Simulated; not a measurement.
Values are calculated unless marked as measured or tabulated.
All-electron atom: Cn in [Hg] 5f14 6p5 6d10 7s2 6f1 (a chosen configuration; the ground configuration is not known).

Level of theory: scalar-relativistic Kohn-Sham, PBE, spin-polarised, spherical densities, finite nucleus; open shells are filled with parallel spins first (spin-orbit coupling, left out, can overturn this in heavy ions); Fermi nuclear charge, rms radius 6.07 fm (estimated from 0.836 A^(1/3) + 0.57 fm) (a radial shooting solver on a logarithmic mesh with Libxc functionals).

Energy parts (eV):
total: -1276394.81
kinetic: 1688965.30
electron-nucleus: -3400431.68
Hartree: 453634.05
exchange-correlation: -18562.48

Orbitals (lengths in bohr, moments of r in powers of bohr; r(90%) holds 90 % of the orbital's charge):
| orbital | occ. | eigenvalue (eV) | r(90%) |
|---|---|---|---|
| 1s up | 1 | -192160.0 | 0.0187 |
| 1s down | 1 | -192159.9 | 0.0187 |
| 2s up | 1 | -39121.86 | 0.0652 |
| 2s down | 1 | -39121.80 | 0.0652 |
| 2p up | 3 | -29400.38 | 0.0684 |
| 2p down | 3 | -29400.30 | 0.0684 |
| 3s up | 1 | -10486.91 | 0.159 |
| 3s down | 1 | -10486.86 | 0.159 |
| 3p up | 3 | -7893.449 | 0.176 |
| 3p down | 3 | -7893.394 | 0.176 |
| 3d up | 5 | -6317.046 | 0.167 |
| 3d down | 5 | -6316.991 | 0.167 |
| 4s up | 1 | -2997.403 | 0.328 |
| 4s down | 1 | -2997.321 | 0.328 |
| 4p up | 3 | -2158.312 | 0.371 |
| 4p down | 3 | -2158.229 | 0.371 |
| 4d up | 5 | -1558.576 | 0.392 |
| 4d down | 5 | -1558.488 | 0.392 |
| 4f up | 7 | -1001.742 | 0.384 |
| 4f down | 7 | -1001.659 | 0.384 |
| 5s up | 1 | -781.3277 | 0.637 |
| 5s down | 1 | -781.1578 | 0.637 |
| 5p up | 3 | -502.3716 | 0.742 |
| 5p down | 3 | -502.2227 | 0.742 |
| 5d up | 5 | -284.2910 | 0.852 |
| 5d down | 5 | -284.1024 | 0.851 |
| 6s up | 1 | -147.7078 | 1.30 |
| 6s down | 1 | -146.9774 | 1.30 |
| 5f up | 7 | -84.8725 | 1.07 |
| 5f down | 7 | -84.5266 | 1.06 |
| 6p up | 3 | -72.5909 | 1.65 |
| 6p down | 2 | -71.7705 | 1.65 |
| 6d up | 5 | -17.8311 | 2.46 |
| 6d down | 5 | -17.3378 | 2.49 |
| 7s up | 1 | -17.0466 | 3.31 |
| 7s down | 1 | -16.9500 | 3.32 |
| 6f up | 1 | -0.4798 | 22.8 |

The highest occupied level is 6f up at -0.480 eV. Summed over all electrons, <r^2> = 369.9 bohr^2, which gives a Langevin (diamagnetic) susceptibility term of -293 x 10^-6 cm^3/mol. Spin moment in Bohr magnetons: 2. The spin density at the nucleus is -19.09 e/bohr^3 (1s -12.39, 2s 4.96, 3s 5.34, 4s 2.20, 5s 5.23, 6s -53.19, 7s 28.75).

The run behind this took 1.2 s on one thread (processor not recorded).
